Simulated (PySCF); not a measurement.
Gas-phase reaction: Ga2H6 + C4H8 (1-butene) = 2 GaH(CH3)2

Method: PySCF energies plus ideal-gas RRHO corrections (1 bar). † marks an energy on the PBE0/def2-TZVP geometry and frequencies; other levels use their own. MP2 freezes the core. All species are closed-shell singlets. B3LYP is the form with VWN-RPA correlation. Ga: all electrons, no relativistic terms. Ga2H6, GaH(CH3)2: computed as isolated molecules; such fragments, hydroxides, amides, oligomers or adducts are transient or little studied in the gas. MP2 isn't extrapolated to the basis-set limit.

```json
[
 {"level": "B3LYP/def2-TZVP†", "ΔH°(298 K), kJ": "-104"},
 {"level": "HF/def2-TZVP†", "ΔH°(298 K), kJ": "…"},
 {"level": "MP2/def2-SVP†", "ΔH°(298 K), kJ": "-97"},
 {"level": "MP2/def2-TZVPP†", "ΔH°(298 K), kJ": "…"},
 {"level": "PBE/def2-TZVP†", "ΔH°(298 K), kJ": "-101"},
 {"level": "PBE0/def2-SVP†", "ΔH°(298 K), kJ": "-91"},
 {"level": "PBE0/def2-TZVP", "ΔH°(298 K), kJ": "…"},
 {"level": "LDA/def2-TZVP†", "ΔH°(298 K), kJ": "…"}
]
```

Problem. Fill in the missing entries.

Solution. 
- HF/def2-TZVP†, ΔH°(298 K), kJ: -97
- MP2/def2-TZVPP†, ΔH°(298 K), kJ: -123
- PBE0/def2-TZVP, ΔH°(298 K), kJ: -105
- LDA/def2-TZVP†, ΔH°(298 K), kJ: -74
